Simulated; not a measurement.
Nd(SMe)3 (C₃H₉NdS₃). Total charge 0; quartet. Geometry PBE-D4/def2-SVP, basis def2-TZVP.

```json
{"run": "A", "HOMO (eV)": "-5.61", "LUMO (eV)": "-3.88"}
{"run": "B", "HOMO (eV)": "-6.02", "LUMO (eV)": "-3.13"}
{"run": "C", "HOMO (eV)": "-6.50", "LUMO (eV)": "-2.42"}
{"run": "D", "HOMO (eV)": "-5.34", "LUMO (eV)": "-4.25"}
```

In the def2 sets Nd takes a core potential; there is no spin–orbit coupling. With an open 4f shell the SCF may have ended on a state above the lowest.

HOMO and LUMO are taken over both spins.

Q: The runs used PBE, PBE0, r2SCAN, r2SCANh. Estimate which is which.

A: A r2SCAN (0 % exact exchange); B r2SCANh (10 % exact exchange); C PBE0 (25 % exact exchange); D PBE (0 % exact exchange). Exact exchange lowers occupied and raises empty levels; among semilocal functionals meta-GGAs tend to open the gap a little, and such runs are hard to tell apart. The gap grows from 1.09 eV (PBE) to 4.08 eV (PBE0).

Timing: 4 timed runs behind this (inputs of 16 atoms) took 1.8 to 6.4 min of wall time each, on 4 threads of AMD EPYC 7R43. Among them: PBE-D4/def2-TZVP single point, 1.8 min. The hosts were shared, and the program was a development build.
